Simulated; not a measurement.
# A family of molecules: the dipole moment

One atom is swapped for its congeners: C3H3F3 (3,3,3-trifluoropropene) `C=CC(F)(F)F`; C2H3F3Si `C=C[Si](F)(F)F`; C2H3F3Ge `C=[CH][Ge]([F])([F])[F]`; C2H3F3Sn `C=[CH][Sn]([F])([F])[F]`. All are singlets with charge 0.

Shapes, held fixed at every level: PBE0-D4/def2-TZVP. Programs: an electronic-structure code. Values in D.

(1) How should the dipole moment change along the series?

Results:

(1) At wB97M-V/def2-TZVPP the dipole moment rises at every step, from 2.39 to 4.88 D. Every level shows the same order. For atoms past krypton def2 sets carry core potentials with scalar relativity. Relativity is left out for Ge unless named.

```csv
level,C3H3F3,C2H3F3Si,C2H3F3Ge,C2H3F3Sn
PBE-D4/def2-TZVPP,2.19,2.46,3.74,4.74
r2SCAN-D4/def2-TZVPP,2.30,2.52,3.85,4.87
B3LYP-D4/def2-TZVPP,2.38,2.58,3.91,4.94
wB97M-V/def2-TZVPP,2.39,2.56,3.89,4.88
```

Timing: 16 timed runs behind this (inputs of 9 atoms) needed 1.9 to 13 s of wall time each (median 3.7 s), on 4 threads of various Arm Neoverse and Intel Xeon processors (where recorded). Some hosts were shared with other jobs. The program was a development build.
